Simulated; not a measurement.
Nudged elastic band run: Cl3FGeH2O

input.yaml

```yaml
crystal:
  periodic: [false, false, false]
  atoms:
    - { symbol: Ge, position_ang: [-0.103766, 0.103979, -0.092551] }
    - { symbol: O, position_ang: [0.038648, -0.042486, 1.706914] }
    - { symbol: H, position_ang: [-0.810127, 0.168224, 2.150329] }
    - { symbol: Cl, position_ang: [1.882764, 0.357566, -0.86734] }
    - { symbol: Cl, position_ang: [-1.305432, 1.880248, -0.458257] }
    - { symbol: Cl, position_ang: [-1.124497, -1.586725, -0.966474] }
    - { symbol: F, position_ang: [1.340377, -2.248728, 1.388278] }
    - { symbol: H, position_ang: [0.895635, -1.526679, 1.822401] }
basis:
  gaussian: { orbitals: def2-SVP }
hamiltonian:
  xc: blyp
  dispersion: d4
neb:
  order_check: false
  images: 7
  f_tol: 0.03
  max_iterations: 60
  final_atoms:
    - { symbol: Ge, position_ang: [0.46979949, -0.12183684, -0.25313931] }
    - { symbol: O, position_ang: [-0.65088446, -0.38656985, 2.15570379] }
    - { symbol: H, position_ang: [-1.21069422, -1.17597987, 2.00523204] }
    - { symbol: Cl, position_ang: [1.63347345, -0.07980945, -2.094538] }
    - { symbol: Cl, position_ang: [-0.07361925, 1.92978221, 0.13899789] }
    - { symbol: Cl, position_ang: [-1.16565792, -1.50242213, -0.68180499] }
    - { symbol: F, position_ang: [1.63769624, -0.79763813, 0.88126753] }
    - { symbol: H, position_ang: [0.17348867, -0.76012694, 2.53158104] }
  initial_path:
    images:
      - { positions_ang: [[-0.103766, 0.103979, -0.092551], [0.038648, -0.042486, 1.706914], [-0.810127, 0.168224, 2.150329], [1.882764, 0.357566, -0.86734], [-1.305432, 1.880248, -0.458257], [-1.124497, -1.586725, -0.966474], [1.340377, -2.248728, 1.388278], [0.895635, -1.526679, 1.822401]] }
      - { positions_ang: [[-0.08069219, 0.08018243, -0.06749929], [0.03636503, -0.03773583, 1.81193896], [-0.82588593, 0.04849669, 2.23207151], [1.92890913, 0.27358962, -0.84347374], [-1.24708137, 1.86781939, -0.51459584], [-1.11094959, -1.63805511, -0.90955998], [1.26392069, -2.07880467, 1.18817979], [0.84901621, -1.41009352, 1.78623859]] }
      - { positions_ang: [[-0.05761837, 0.05638587, -0.04244757], [0.03408207, -0.03298565, 1.91696391], [-0.84164486, -0.07123061, 2.31381401], [1.97505426, 0.18961323, -0.81960747], [-1.18873073, 1.85539077, -0.57093468], [-1.09740218, -1.68938521, -0.85264595], [1.18746439, -1.90888134, 0.98808158], [0.80239743, -1.29350805, 1.75007617]] }
      - { positions_ang: [[-0.03454456, 0.0325893, -0.01739586], [0.0317991, -0.02823548, 2.02198887], [-0.85740379, -0.19095792, 2.39555652], [2.02119939, 0.10563685, -0.79574121], [-1.1303801, 1.84296216, -0.62727352], [-1.08385476, -1.74071532, -0.79573193], [1.11100808, -1.73895801, 0.78798338], [0.75577864, -1.17692257, 1.71391376]] }
      - { positions_ang: [[-0.01147075, 0.00879273, 0.00765585], [0.02951613, -0.02348531, 2.12701382], [-0.87316271, -0.31068523, 2.47729903], [2.06734451, 0.02166047, -0.77187495], [-1.07202946, 1.83053354, -0.68361236], [-1.07030735, -1.79204543, -0.73881791], [1.03455178, -1.56903468, 0.58788517], [0.70915986, -1.0603371, 1.67775134]] }
      - { positions_ang: [[0.10884681, -0.02386466, -0.05754294], [-0.14058402, -0.11425644, 2.13418632], [-0.95754559, -0.52700889, 2.35928228], [1.95887675, -0.00370701, -1.10254071], [-0.82242691, 1.85534571, -0.47795979], [-1.09414499, -1.7196396, -0.72456468], [1.18533789, -1.37618554, 0.66123076], [0.57524206, -0.98528456, 1.89120877]] }
      - { positions_ang: [[0.22916437, -0.05652206, -0.12274173], [-0.31068417, -0.20502758, 2.14135881], [-1.04192847, -0.74333255, 2.24126553], [1.85040898, -0.02907449, -1.43320647], [-0.57282436, 1.88015788, -0.27230723], [-1.11798263, -1.64723378, -0.71031145], [1.33612401, -1.18333641, 0.73457635], [0.44132426, -0.91023202, 2.10466619]] }
      - { positions_ang: [[0.34948193, -0.08917945, -0.18794052], [-0.48078432, -0.29579871, 2.1485313], [-1.12631134, -0.95965621, 2.12324879], [1.74194122, -0.05444197, -1.76387223], [-0.32322181, 1.90497004, -0.06665467], [-1.14182028, -1.57482796, -0.69605822], [1.48691013, -0.99048727, 0.80792194], [0.30740647, -0.83517948, 2.31812362]] }
      - { positions_ang: [[0.46979949, -0.12183684, -0.25313931], [-0.65088446, -0.38656985, 2.15570379], [-1.21069422, -1.17597987, 2.00523204], [1.63347345, -0.07980945, -2.094538], [-0.07361925, 1.92978221, 0.13899789], [-1.16565792, -1.50242213, -0.68180499], [1.63769624, -0.79763813, 0.88126753], [0.17348867, -0.76012694, 2.53158104]] }
```

Command:

```bash
$ dft run input.yaml --threads 4 --pin off --max-ram 5120MiB --backend cpu --events-out ev --progress --plain --runs-dir out
```

Output, in part (warnings, iteration lines, the closing report on the highest movable image, with atoms numbered from 0):

```
NEB end point (image 0): max|allowed force component| = 2.588e-2 eV/Å (the criterion of neb.relax_end_points is 1.000e-2)
NEB end point (image 8): max|allowed force component| = 1.120e-2 eV/Å (the criterion of neb.relax_end_points is 1.000e-2)
NEB iter   1: max|band force component| = 4.182e0 eV/Å  barrier→ = 2.2137 eV  barrier← = 2.4673 eV  Δτ_max = 0.2000 Å  (258 SCF iters)
NEB iter   2: max|band force component| = 1.500e0 eV/Å  barrier→ = 1.0819 eV  barrier← = 1.3355 eV  Δτ_max = 0.1923 Å  (235 SCF iters)
NEB iter   3: max|band force component| = 1.032e0 eV/Å  barrier→ = 0.6638 eV  barrier← = 0.9174 eV  Δτ_max = 0.1939 Å  (216 SCF iters)
NEB iter   4: max|band force component| = 7.716e-1 eV/Å  barrier→ = 0.5676 eV  barrier← = 0.8212 eV  Δτ_max = 0.0964 Å  (214 SCF iters)
NEB iter   5: max|band force component| = 5.523e-1 eV/Å  barrier→ = 0.5369 eV  barrier← = 0.7905 eV  Δτ_max = 0.1084 Å  (206 SCF iters)
NEB iter   6: max|band force component| = 3.015e-1 eV/Å  barrier→ = 0.5323 eV  barrier← = 0.7859 eV  CI = image 3  Δτ_max = 0.1174 Å  (202 SCF iters)
NEB iter   7: max|band force component| = 6.469e-1 eV/Å  barrier→ = 0.5558 eV  barrier← = 0.8094 eV  CI = image 3  Δτ_max = 0.0592 Å  (205 SCF iters)
NEB iter   8: max|band force component| = 2.944e-1 eV/Å  barrier→ = 0.5402 eV  barrier← = 0.7938 eV  CI = image 3  Δτ_max = 0.1186 Å  (200 SCF iters)
NEB iter   9: max|band force component| = 1.965e-1 eV/Å  barrier→ = 0.5163 eV  barrier← = 0.7699 eV  CI = image 3  Δτ_max = 0.1185 Å  (204 SCF iters)
NEB iter  10: max|band force component| = 2.042e-1 eV/Å  barrier→ = 0.5023 eV  barrier← = 0.7559 eV  CI = image 3  Δτ_max = 0.0591 Å  (203 SCF iters)
NEB iter  11: max|band force component| = 1.637e-1 eV/Å  barrier→ = 0.4976 eV  barrier← = 0.7512 eV  CI = image 3  Δτ_max = 0.0591 Å  (198 SCF iters)
NEB iter  12: max|band force component| = 9.179e-2 eV/Å  barrier→ = 0.4940 eV  barrier← = 0.7476 eV  CI = image 3  Δτ_max = 0.0590 Å  (198 SCF iters)
NEB iter  13: max|band force component| = 4.675e-2 eV/Å  barrier→ = 0.4930 eV  barrier← = 0.7466 eV  CI = image 3  Δτ_max = 0.0590 Å  (194 SCF iters)
NEB iter  14: max|band force component| = 4.404e-2 eV/Å  barrier→ = 0.4926 eV  barrier← = 0.7463 eV  CI = image 3  Δτ_max = 0.0591 Å  (197 SCF iters)
NEB iter  15: max|band force component| = 5.271e-2 eV/Å  barrier→ = 0.4925 eV  barrier← = 0.7461 eV  CI = image 3  Δτ_max = 0.0294 Å  (191 SCF iters)
NEB iter  16: max|band force component| = 3.980e-2 eV/Å  barrier→ = 0.4925 eV  barrier← = 0.7461 eV  CI = image 3  Δτ_max = 0.0293 Å  (181 SCF iters)
NEB iter  17: max|band force component| = 4.145e-2 eV/Å  barrier→ = 0.4925 eV  barrier← = 0.7461 eV  CI = image 3  Δτ_max = 0.0147 Å  (173 SCF iters)
NEB iter  18: max|band force component| = 3.399e-2 eV/Å  barrier→ = 0.4925 eV  barrier← = 0.7461 eV  CI = image 3  Δτ_max = 0.0147 Å  (165 SCF iters)
NEB iter  19: max|band force component| = 3.706e-2 eV/Å  barrier→ = 0.4925 eV  barrier← = 0.7461 eV  CI = image 3  Δτ_max = 0.0147 Å  (164 SCF iters)
NEB iter  20: max|band force component| = 3.716e-2 eV/Å  barrier→ = 0.4925 eV  barrier← = 0.7461 eV  CI = image 3  Δτ_max = 0.0294 Å  (170 SCF iters)
NEB iter  21: max|band force component| = 4.820e-2 eV/Å  barrier→ = 0.4925 eV  barrier← = 0.7461 eV  CI = image 3  Δτ_max = 0.0294 Å  (166 SCF iters)
NEB iter  22: max|band force component| = 5.368e-2 eV/Å  barrier→ = 0.4925 eV  barrier← = 0.7461 eV  CI = image 3  Δτ_max = 0.0294 Å  (164 SCF iters)
NEB iter  23: max|band force component| = 4.793e-2 eV/Å  barrier→ = 0.4925 eV  barrier← = 0.7461 eV  CI = image 3  Δτ_max = 0.0294 Å  (161 SCF iters)
NEB iter  24: max|band force component| = 4.378e-2 eV/Å  barrier→ = 0.4925 eV  barrier← = 0.7461 eV  CI = image 3  Δτ_max = 0.0294 Å  (163 SCF iters)
NEB iter  25: max|band force component| = 3.533e-2 eV/Å  barrier→ = 0.4925 eV  barrier← = 0.7461 eV  CI = image 3  Δτ_max = 0.0296 Å  (163 SCF iters)
NEB iter  26: max|band force component| = 3.758e-2 eV/Å  barrier→ = 0.4925 eV  barrier← = 0.7461 eV  CI = image 3  Δτ_max = 0.0296 Å  (163 SCF iters)
NEB iter  27: max|band force component| = 4.534e-2 eV/Å  barrier→ = 0.4925 eV  barrier← = 0.7461 eV  CI = image 3  Δτ_max = 0.0147 Å  (163 SCF iters)
NEB iter  28: max|band force component| = 5.103e-2 eV/Å  barrier→ = 0.4925 eV  barrier← = 0.7461 eV  CI = image 3  Δτ_max = 0.0296 Å  (164 SCF iters)
NEB iter  29: max|band force component| = 6.189e-2 eV/Å  barrier→ = 0.4925 eV  barrier← = 0.7461 eV  CI = image 3  Δτ_max = 0.0595 Å  (162 SCF iters)
NEB iter  30: max|band force component| = 9.561e-2 eV/Å  barrier→ = 0.4925 eV  barrier← = 0.7461 eV  CI = image 3  Δτ_max = 0.0587 Å  (160 SCF iters)
NEB iter  31: max|band force component| = 7.441e-2 eV/Å  barrier→ = 0.4925 eV  barrier← = 0.7461 eV  CI = image 3  Δτ_max = 0.1172 Å  (156 SCF iters)
NEB iter  32: max|band force component| = 1.905e-1 eV/Å  barrier→ = 0.4925 eV  barrier← = 0.7461 eV  CI = image 3  Δτ_max = 0.0587 Å  (168 SCF iters)
NEB iter  33: max|band force component| = 1.914e-1 eV/Å  barrier→ = 0.4925 eV  barrier← = 0.7461 eV  CI = image 3  Δτ_max = 0.1208 Å  (169 SCF iters)
NEB iter  34: max|band force component| = 2.307e-1 eV/Å  barrier→ = 0.4925 eV  barrier← = 0.7461 eV  CI = image 3  Δτ_max = 0.1205 Å  (163 SCF iters)
NEB iter  35: max|band force component| = 2.219e-1 eV/Å  barrier→ = 0.4925 eV  barrier← = 0.7461 eV  CI = image 3  Δτ_max = 0.1192 Å  (164 SCF iters)
NEB iter  36: max|band force component| = 1.647e-1 eV/Å  barrier→ = 0.4925 eV  barrier← = 0.7461 eV  CI = image 3  Δτ_max = 0.1154 Å  (164 SCF iters)
NEB iter  37: max|band force component| = 1.092e-1 eV/Å  barrier→ = 0.4925 eV  barrier← = 0.7461 eV  CI = image 3  Δτ_max = 0.1162 Å  (161 SCF iters)
NEB iter  38: max|band force component| = 1.134e-1 eV/Å  barrier→ = 0.4925 eV  barrier← = 0.7461 eV  CI = image 3  Δτ_max = 0.0586 Å  (160 SCF iters)
NEB iter  39: max|band force component| = 7.260e-2 eV/Å  barrier→ = 0.4925 eV  barrier← = 0.7461 eV  CI = image 3  Δτ_max = 0.0594 Å  (157 SCF iters)
NEB iter  40: max|band force component| = 1.070e-1 eV/Å  barrier→ = 0.4925 eV  barrier← = 0.7461 eV  CI = image 3  Δτ_max = 0.0294 Å  (160 SCF iters)
NEB iter  41: max|band force component| = 3.555e-2 eV/Å  barrier→ = 0.4925 eV  barrier← = 0.7461 eV  CI = image 3  Δτ_max = 0.0207 Å  (156 SCF iters)
NEB iter  42: max|band force component| = 1.175e-2 eV/Å  barrier→ = 0.4925 eV  barrier← = 0.7461 eV  CI = image 3  Δτ_max = 0.0000 Å  (363 SCF iters)
Total energy: -98864.66402093 eV, -3633.2093898930 hartree
Atom 0 at     0.118271    -0.238559    -0.042115 Å, force    -0.000003     0.000009    -0.000037 eV/Å
Atom 1 at     0.112234    -0.030800     1.912460 Å, force     0.000013     0.000013     0.000053 eV/Å
Atom 2 at    -0.777605     0.101506     2.302305 Å, force    -0.000012    -0.000010    -0.000021 eV/Å
Atom 3 at     1.999108     0.328317    -0.949835 Å, force    -0.000005    -0.000008    -0.000002 eV/Å
Atom 4 at    -1.137245     1.568312    -0.308799 Å, force    -0.000007    -0.000028    -0.000012 eV/Å
Atom 5 at    -1.139688    -1.724683    -1.019162 Å, force    -0.000009     0.000041     0.000004 eV/Å
Atom 6 at     1.041306    -1.795687     0.949200 Å, force     0.000035    -0.000038    -0.000022 eV/Å
Atom 7 at     0.597220    -1.103007     1.839244 Å, force    -0.000012     0.000021     0.000036 eV/Å
Dipole moment:    -0.247376     0.009075     0.518294 e Å
```

The forces met the threshold. The profile has 2 maxima (images 3, 6) with wells between them (image 5): this band takes more than one step, which may be the mechanism or a detour left from its start path. A vibrational analysis at the climbing image gives one clearly imaginary mode, 575i cm⁻¹: a first-order saddle point. The orbitals stay closed-shell, which can raise the energy where a bond breaks towards radicals; this wasn't checked here.

Final band (atoms are numbered from 1 in the order of the input):

```
image  path coordinate (Å)  energy (eV)  Ge1–O2 (Å)  F7–H8 (Å)  Ge1–F7 (Å)
    0                 0.00         0.00        1.81       0.95        3.13
    1                 0.39         0.05        1.83       0.96        2.73
    2                 0.78         0.25        1.87       1.01        2.35
    3                 1.17         0.49        1.97       1.21        2.06
    4                 2.54        -0.02        2.42       1.88        1.80
    5                 3.92        -0.11        3.63       2.12        1.76
    6                 5.29        -0.05        3.73       2.04        1.76
    7                 6.67        -0.13        3.37       2.03        1.76
    8                 8.04        -0.25        2.67       2.21        1.76
```

Run time: 2.9 min on 4 threads of AMD EPYC 9R45 96-Core Processor (Zen 5), on a shared host, peak memory 0.22 GiB.
